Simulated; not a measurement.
A nudged elastic band was laid between two geometries of BFH3N + BrH (8 atoms, charge 0, multiplicity 1).

All numbers below come from RKS PBE0-D4/def2-SVP.

- movable images: 7
- climbing image: yes
- spring: 5.0 eV/Å²
- optimiser: quadratic models (default)
- start path: through a guess of the saddle point
- force threshold: 0.03 eV/Å
- iteration limit: 60
- end points: relaxed

Image 0:

```xyz
8
Properties=species:S:1:pos:R:3
B 0.057 -0.420 0.198
N 0.033 -0.125 1.572
H -0.812 -0.216 2.120
H 0.883 -0.072 2.124
F 1.229 -0.465 -0.429
H -0.961 -0.615 -0.419
Br -0.506 3.333 1.453
H -0.254 1.914 1.432
```

Image 8:

```xyz
8
Properties=species:S:1:pos:R:3
B -0.075 0.451 0.192
N -0.035 0.174 1.820
H -0.749 -0.493 2.116
H 0.886 -0.205 2.053
F 1.150 0.026 -0.252
H -1.037 -0.137 -0.261
Br -0.305 2.463 0.061
H -0.166 1.053 2.325
```

(1) Which bonds break or form, and what moves?

(2) Give the energies along the band, and the barrier.

(3) What is the geometry of the highest image?

(4) What are the harmonic wavenumbers there?

The band took 14 iterations and roughly 7 core-minutes.

Results:

(1) Bonds broken: Br7–H8. Bonds formed: B1–Br7, N2–H8. BFH3N + BrH becomes BBrFH4N.

(2) The forces met the threshold. The highest image is number 4 of 0 to 8, 0.51 eV above the first end and 1.01 eV above the last; the last end lies 0.50 eV below the first. A vibrational analysis at the climbing image gives one clearly imaginary mode, 862i cm⁻¹: a first-order saddle point. The orbitals stay closed-shell, which can raise the energy where a bond breaks towards radicals; this wasn't checked here.

```json
{"image": "0", "path coordinate (Å)": "0.00", "energy (eV)": "0.00", "Br7–H8 (Å)": "1.44", "B1–Br7 (Å)": "4.00", "N2–H8 (Å)": "2.06"}
{"image": "1", "path coordinate (Å)": "0.41", "energy (eV)": "0.01", "Br7–H8 (Å)": "1.44", "B1–Br7 (Å)": "3.77", "N2–H8 (Å)": "2.08"}
{"image": "2", "path coordinate (Å)": "0.81", "energy (eV)": "0.04", "Br7–H8 (Å)": "1.44", "B1–Br7 (Å)": "3.45", "N2–H8 (Å)": "2.00"}
{"image": "3", "path coordinate (Å)": "1.22", "energy (eV)": "0.20", "Br7–H8 (Å)": "1.49", "B1–Br7 (Å)": "3.07", "N2–H8 (Å)": "1.71"}
{"image": "4", "path coordinate (Å)": "1.63", "energy (eV)": "0.51", "Br7–H8 (Å)": "1.72", "B1–Br7 (Å)": "2.79", "N2–H8 (Å)": "1.27"}
{"image": "5", "path coordinate (Å)": "1.93", "energy (eV)": "0.29", "Br7–H8 (Å)": "1.91", "B1–Br7 (Å)": "2.54", "N2–H8 (Å)": "1.11"}
{"image": "6", "path coordinate (Å)": "2.23", "energy (eV)": "-0.13", "Br7–H8 (Å)": "2.08", "B1–Br7 (Å)": "2.26", "N2–H8 (Å)": "1.05"}
{"image": "7", "path coordinate (Å)": "2.52", "energy (eV)": "-0.42", "Br7–H8 (Å)": "2.34", "B1–Br7 (Å)": "2.09", "N2–H8 (Å)": "1.03"}
{"image": "8", "path coordinate (Å)": "2.82", "energy (eV)": "-0.50", "Br7–H8 (Å)": "2.67", "B1–Br7 (Å)": "2.03", "N2–H8 (Å)": "1.02"}
```

(3) 
```xyz
8
Properties=species:S:1:pos:R:3
B -0.006 -0.042 0.266
N -0.011 0.107 1.757
H -0.797 -0.302 2.257
H 0.877 -0.071 2.226
F 1.180 -0.150 -0.294
H -1.022 -0.280 -0.323
Br -0.369 2.712 0.562
H -0.182 1.360 1.601
```

(4) 862i, 120, 296, 359, 413, 438, 772, 864, 927, 1067, 1129, 1278, 1371, 1410, 1568, 2722, 3546, 3657 cm⁻¹.

Run time: 3.5 min on 2 threads of Arm Neoverse V1 (shared host), peak memory 0.22 GiB.
